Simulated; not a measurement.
Reactions of `B[Si](C)(F)S`.

Calculated with an electronic-structure code (gas phase, PBE0-D4/def2-TZVP geometries, no zero-point term in ΔE). CCSD(T)/CBS is the MP2 limit (def2-TZVPP, def2-QZVPP) plus CCSD(T) − MP2 in def2-TZVPP, frozen cores. This one scheme is used for every species. Triplets are unrestricted, without spin–orbit coupling. For Ge outer-core shells are correlated without core-valence functions, which leaves a few kJ/mol of doubt a bond. Scalar relativity is left out up to krypton. One conformer a species, not always the lowest. Close contacts that the SMILES don't draw, and that count in the energies: S···B 2.10 Å in `B[Si](C)(F)S`; S···B 2.08 Å in `B[SiH](F)S`.

**Question.** Order these by ΔE at CCSD(T)/CBS, lowest first. (Estimate.)
A. `B[Si](C)(F)S` + `O[CH]([SiH3])[GeH3]` → `B[CH](O)[GeH3]` + `C[Si](F)([SiH3])S`
B. `B[Si](C)(F)S` → `BF` + `C[Si]S`
C. `B[Si](C)(F)S` + SiH₄ → `C[Si](F)([SiH3])S` + BH₃
D. `B[Si](C)(F)S` → `BC` + `F[Si]S`
E. `B[Si](C)(F)S` + `C#CS` → `BSC#C` + `C[SiH](F)S`
F. `B[Si](C)(F)S` + HCl → `C[Si](F)(S)Cl` + BH₃
G. `B[Si](C)(F)S` → `[CH2]` (triplet) + `B[SiH](F)S`
H. `B[Si](C)(F)S` + `O=C=CS` → `C[Si](F)(S)S` + `BC=C=O`

**Answer.** H (-225.4 kJ/mol), F (-117.5 kJ/mol), E (-79.7 kJ/mol), A (-47.8 kJ/mol), C (-7.5 kJ/mol), D (+136.2 kJ/mol), B (+153.4 kJ/mol), G (+489.5 kJ/mol).

Largest T1 diagnostic: 0.017, for `BC=C=O`.

Wall-clock times of runs on species here (2 to 12 atoms): PBE0-D4/def2-TZVPP single point (20 runs), 0.2 to 7 s each; PBE0-D4/def2-TZVP vibrational analysis (16 runs), 1.5 s to 3.5 min each. They ran on 2 to 4 threads of various AMD EPYC, Arm Neoverse and Intel Xeon processors (where recorded). Some hosts were shared, so the times are rough. The program was a development build.
